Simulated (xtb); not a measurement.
Relaxation of H8O2Si3 (intended: SMILES O[SiH2][SiH2]O[SiH3]; positions of Si2 and O4 exchanged). Method: GFN2-xTB as run in xtb.

```bash
xtb start.xyz --gfn 2 --chrg 0 --uhf 0 --ohess vtight --cycles 600 --iterations 500
```

```xyz
13

O     -0.698629     1.899392    -2.672829
Si     0.699409    -0.208475     1.259072
Si    -0.121741    -0.173737    -0.251882
O      0.117621     1.849833    -1.164163
Si     0.462202    -1.792276     1.886452
H     -1.655854     1.792626    -2.442889
H     -0.450097     2.863146    -0.262255
H      1.547239     2.123651    -1.371201
H      0.451764    -1.172435    -1.168382
H     -1.557669    -0.433589    -0.059345
H      1.038014    -2.794908     0.975556
H     -0.972656    -2.053903     2.085562
H      1.140432    -1.899333     3.186439
```

Output:

```
   -------------------------------------------------
          |                Calculation Setup                |
           -------------------------------------------------

          program call               : xtb start.xyz --gfn 2 --chrg 0 --uhf 0 --ohess vtight --cycles 600 --iterations 500
          coordinate file            : start.xyz


molecular fragmentation (1/2 indicates fragments):
1222212222222
# atoms in fragment 1/2:     2    11
 fragment masses (1/2) :       17.01      107.31
CMA distance (Bohr)    :   7.736
constraining FC (au)   :  0.0500

           -------------------------------------------------
          |                 G F N 2 - x T B                 |
           -------------------------------------------------

        Reference                      10.1021/acs.jctc.8b01176
      * Hamiltonian:
        H0-scaling (s, p, d)           1.850000    2.230000    2.230000
        zeta-weighting                 0.500000
      * Dispersion:
        s8                             2.700000
        a1                             0.520000
        a2                             5.000000
        s9                             5.000000
      * Repulsion:
        kExp                           1.500000    1.000000
        rExp                           1.000000
      * Coulomb:
        alpha                          2.000000
        third order                    shell-resolved
        anisotropic                    true
        a3                             3.000000
        a5                             4.000000
        cn-shift                       1.200000
        cn-exp                         4.000000
        max-rad                        5.000000


          ...................................................
          :                      SETUP                      :
          :.................................................:
          :  # basis functions                  46          :
          :  # atomic orbitals                  43          :
          :  # shells                           21          :
          :  # electrons                        32          :
          :  max. iterations                   500          :
          :  Hamiltonian                  GFN2-xTB          :
          :  restarted?                      false          :
          :  GBSA solvation                  false          :
          :  PC potential                    false          :
          :  electronic temp.          300.0000000     K    :
          :  accuracy                    1.0000000          :
          :  -> integral cutoff          0.2500000E+02      :
          :  -> integral neglect         0.1000000E-07      :
          :  -> SCF convergence          0.1000000E-05 Eh   :
          :  -> wf. convergence          0.1000000E-03 e    :
          :  Broyden damping             0.4000000          :
          :  net charge                          0          :
          :  unpaired electrons                  0          :
          ...................................................

 iter      E             dE          RMSdq      gap      omega  full diag
   1    -16.9810786 -0.169811E+02  0.101E+01    0.48       0.0  T
   2    -16.7458249  0.235254E+00  0.864E+00    0.54       1.0  T
   3    -16.1789004  0.566925E+00  0.811E+00    0.22       1.0  T
   4    -16.7565224 -0.577622E+00  0.699E+00    0.35       1.0  T
   5    -17.1018069 -0.345284E+00  0.585E+00    0.34       1.0  T
   6    -17.1210168 -0.192099E-01  0.539E+00    0.43       1.0  T
   7    -17.1223686 -0.135181E-02  0.437E+00    0.47       1.0  T
   8    -17.1269790 -0.461040E-02  0.132E+00    0.61       1.0  T
   9    -17.1303739 -0.339488E-02  0.104E+00    0.49       1.0  T
  10    -17.1304746 -0.100743E-03  0.102E+00    0.48       1.0  T
  11    -17.1344631 -0.398851E-02  0.801E-01    0.30       1.0  T
  12    -17.1346490 -0.185895E-03  0.744E-01    0.29       1.0  T
  13    -17.1366831 -0.203407E-02  0.366E-01    0.21       1.0  T
  14    -17.1378209 -0.113781E-02  0.144E-01    0.16       1.0  T
  15    -17.1378669 -0.459881E-04  0.113E-01    0.15       1.0  T
  16    -17.1378100  0.568675E-04  0.982E-02    0.16       1.0  T
  17    -17.1378685 -0.584332E-04  0.472E-02    0.14       1.0  T
  18    -17.1378243  0.441313E-04  0.905E-02    0.15       1.0  T
  19    -17.1378713 -0.470047E-04  0.204E-02    0.15       1.4  T
  20    -17.1378743 -0.292592E-05  0.407E-03    0.14       6.8  T
  21    -17.1378743  0.171239E-07  0.280E-03    0.14       9.9  T
  22    -17.1378743 -0.310224E-07  0.945E-04    0.14      29.4  T
  23    -17.1378743 -0.334548E-08  0.144E-04    0.14     193.2  T

   *** convergence criteria satisfied after 23 iterations ***

         #    Occupation            Energy/Eh            Energy/eV
      -------------------------------------------------------------
         1        2.0000           -0.8730133             -23.7559
       ...           ...                  ...                  ...
[...]
   full:       -0.335       1.591       6.920       1.596      -1.967      -6.584

           -------------------------------------------------
          |                Geometry Summary                 |
           -------------------------------------------------

      molecular mass/u    :      124.3188320
   center of mass at/Å    :        0.2052953      -0.1378291      -0.0313060
  moments of inertia/u·Å² :        0.1554497E+03   0.3721057E+03   0.4553093E+03
rotational constants/cm⁻¹ :        0.1084443E+00   0.4530334E-01   0.3702457E-01

 * 11 selected distances

     #   Z          #   Z                                           value/Å
     1   8 O        3  14 Si                                      1.6839222
     2  14 Si       3  14 Si                                      2.3090178 (max)
     2  14 Si       5  14 Si                                      2.3030145
     1   8 O        6   1 H                                       0.9525986 (min)
     4   8 O        7   1 H                                       0.9590296
     4   8 O        8   1 H                                       0.9764385
     3  14 Si       9   1 H                                       1.4800389
     3  14 Si      10   1 H                                       1.4825583
     5  14 Si      11   1 H                                       1.4781266
     5  14 Si      12   1 H                                       1.4748106
     5  14 Si      13   1 H                                       1.4707192

 * 4 distinct bonds (by element types)

   Z      Z             #   av. dist./Å        max./Å        min./Å
   1 H    8 O           3     0.9626889     0.9764385     0.9525986
   1 H   14 Si          5     1.4772507     1.4825583     1.4707192
   8 O   14 Si          1     1.6839222     1.6839222     1.6839222
  14 Si  14 Si          2     2.3060162     2.3090178     2.3030145

           -------------------------------------------------
          |               Frequency Printout                |
           -------------------------------------------------
 projected vibrational frequencies (cm⁻¹)
eigval :       -0.00    -0.00     0.00     0.00     0.00     0.00
eigval :       56.91    83.01    87.81   116.10   169.35   226.23
eigval :      256.30   295.81   356.71   365.62   381.97   394.92
eigval :      438.65   471.35   505.85   632.70   700.13   717.50
eigval :      746.05   803.30   830.61   870.35   884.37   896.49
eigval :     1501.24  2034.07  2100.48  2103.54  2132.47  2172.66
eigval :     3251.20  3633.08  3681.78
 reduced masses (amu)
   1: 15.92   2: 23.77   3: 23.41   4: 20.52   5: 23.05   6: 23.05   7: 16.28   8: 18.15
   9:  2.50  10: 20.30  11: 18.26  12: 20.95  13: 12.21  14:  3.89  15:  3.09  16:  4.97
  17:  8.19  18:  7.61  19:  8.51  20: 14.20  21: 26.15  22:  3.46  23: 16.01  24:  2.03
  25:  7.20  26:  3.10  27:  1.90  28:  1.81  29:  2.28  30:  3.39  31:  2.05  32:  2.03
  33:  1.61  34:  1.92  35:  1.90  36:  1.66  37:  1.90  38:  1.83  39:  1.88
 IR intensities (km·mol⁻¹)
   1:  1.18   2:  0.19   3:  0.40   4:  0.40   5:  0.52   6:  0.05   7:  0.60   8:  0.28
   9:  0.96  10:  2.94  11:  7.36  12: 47.39  13: 13.12  14: 32.99  15: 50.93  16: 33.27
  17: 51.50  18: 30.17  19: 68.30  20: 39.41  21:  4.26  22: 66.42  23:586.16  24:139.25
  25:268.98  26:712.80  27:176.11  28:122.44  29: 56.33  30:443.56  31:105.72  32:427.50
  33:236.01  34:479.72  35:383.17  36:253.96  37:244.61  38: 41.74  39:  3.52
 Raman intensities (Ä⁴*amu⁻¹)
   1:  0.00   2:  0.00   3:  0.00   4:  0.00   5:  0.00   6:  0.00   7:  0.00   8:  0.00
   9:  0.00  10:  0.00  11:  0.00  12:  0.00  13:  0.00  14:  0.00  15:  0.00  16:  0.00
  17:  0.00  18:  0.00  19:  0.00  20:  0.00  21:  0.00  22:  0.00  23:  0.00  24:  0.00
  25:  0.00  26:  0.00  27:  0.00  28:  0.00  29:  0.00  30:  0.00  31:  0.00  32:  0.00
  33:  0.00  34:  0.00  35:  0.00  36:  0.00  37:  0.00  38:  0.00  39:  0.00
Molecule has no symmetry elements
It seems to be the C1 point group
 output can be read by thermo (or use thermo option).
 writing <g98.out> molden fake output.
 recommended (thermochemical) frequency scaling factor: 1.0
           -------------------------------------------------
          |             Thermodynamic Functions             |
           -------------------------------------------------

c1  symmetry found (for desy threshold:  0.10E+00) used in thermo

          ...................................................
          :                      SETUP                      :
          :.................................................:
          :  # frequencies                          33      :
          :  # imaginary freq.                       0      :
          :  linear?                             false      :
          :  only rotor calc.                    false      :
          :  symmetry                               c1      :
          :  rotational number                       1      :
          :  scaling factor                  1.0000000      :
          :  rotor cutoff                   50.0000000 cm⁻¹ :
          :  imag. cutoff                  -20.0000000 cm⁻¹ :
          :.................................................:

    mode    ω/cm⁻¹     T·S(HO)/kcal·mol⁻¹    T·S(FR)/kcal·mol⁻¹   T·S(vib)
   ------------------------------------------------------------------------
       1     56.91    -1.36004 ( 62.66%)    -1.01794 ( 37.34%)    -1.23230
       2     83.01    -1.13849 ( 88.37%)    -0.90621 ( 11.63%)    -1.11147
       3     87.81    -1.10561 ( 90.49%)    -0.88954 (  9.51%)    -1.08506
       4    116.10    -0.94342 ( 96.67%)    -0.80685 (  3.33%)    -0.93888
       5    169.35    -0.72827 ( 99.25%)    -0.69505 (  0.75%)    -0.72802
       6    226.23    -0.56906 ( 99.76%)    -0.60929 (  0.24%)    -0.56915
       7    256.30    -0.50293 ( 99.86%)    -0.57234 (  0.14%)    -0.50303
       8    295.81    -0.42949 ( 99.92%)    -0.52987 (  0.08%)    -0.42957
   ------------------------------------------------------------------------

   temp. (K)  partition function   enthalpy   heat capacity  entropy
                                   cal/mol     cal/K/mol   cal/K/mol   J/K/mol
 298.15  VIB  0.152E+04             4987.373     30.625     30.682
         ROT  0.392E+06              888.752      2.981     28.575
         INT  0.595E+09             5876.125     33.606     59.257
         TR   0.134E+28             1481.254      4.968     40.349
         TOT                        7357.3791    38.5738    99.6055   416.7493

       T/K    H(0)-H(T)+PV         H(T)/Eh          T*S/Eh         G(T)/Eh
   ------------------------------------------------------------------------
    298.15    0.117247E-01    0.889514E-01    0.473258E-01    0.416257E-01
   ------------------------------------------------------------------------

         :::::::::::::::::::::::::::::::::::::::::::::::::::::
         ::                  THERMODYNAMIC                  ::
         :::::::::::::::::::::::::::::::::::::::::::::::::::::
         :: total free energy         -17.343818460742 Eh   ::
         ::.................................................::
         :: total energy              -17.385444118532 Eh   ::
         :: zero point energy           0.077226701953 Eh   ::
         :: G(RRHO) w/o ZPVE           -0.035601044164 Eh   ::
         :: G(RRHO) contrib.            0.041625657790 Eh   ::
         :::::::::::::::::::::::::::::::::::::::::::::::::::::

optimized geometry written to: xtbopt.xyz


           -------------------------------------------------
          | TOTAL ENERGY              -17.385444118532 Eh   |
          | TOTAL ENTHALPY            -17.296492686609 Eh   |
          | TOTAL FREE ENERGY         -17.343818460742 Eh   |
          | GRADIENT NORM               0.000419063932 Eh/α |
          | HOMO-LUMO GAP               2.187146355447 eV   |
           -------------------------------------------------
```

xtb reports convergence, with a final gradient norm of 0.00042 Eh/bohr and no imaginary frequencies. The structure reached is not the intended molecule: bonds broke and formed on the way, and the energies and frequencies belong to a complex of water with the silylene HO–SiH2–Si–SiH3 (SMILES O.O[SiH2][Si][SiH3]).
